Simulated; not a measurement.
The mean radii <r> (bohr) of the occupied orbitals of an atom or ion are listed with their occupations. Calculated with a radial shooting solver on a logarithmic mesh with Libxc functionals: scalar-relativistic Kohn-Sham, BLYP, spin-polarised, spherical densities, finite nucleus; Fermi nuclear charge, rms radius of each element as measured or else 0.836 A^(1/3) + 0.57 fm.

orbital  occ.      <r>
1s up       1  0.01504
1s down     1  0.01504
2s up       1  0.06326
2s down     1  0.06326
2p up       3  0.05799
2p down     3  0.05799
3s up       1   0.1632
3s down     1   0.1632
3p up       3   0.1660
3p down     3   0.1660
3d up       5   0.1506
3d down     5   0.1506
4s up       1   0.3567
4s down     1   0.3567
4p up       3   0.3817
4p down     3   0.3817
4d up       5   0.3988
4d down     5   0.3987
4f up       7   0.4071
4f down     7   0.4071
5s up       1   0.7685
5s down     1   0.7685
5p up       3   0.8698
5p down     3   0.8694
5d up       5    1.071
5d down     5    1.066
6s up       1    1.782
6s down     1    1.765
6p up       2    2.179
6d up       2    3.193

Name the element and its charge. Open shells, if any, are filled with parallel spins first.

Answer. Z = 86, radon, charge +2: Rn2+ in [Hg] 6p2 6d2. The 1s radius gives Z: for a bare nucleus <r> = (2 gamma + 1)/(2Z) with gamma = sqrt(1 - (Z/c)^2), 0.01487 bohr for Z = 86, and screening makes it slightly larger (0.01504 here). The occupations add up to 84, and the charge is Z minus that.

Run time: the calculation behind this needed 0.23 s on one thread (processor not recorded).
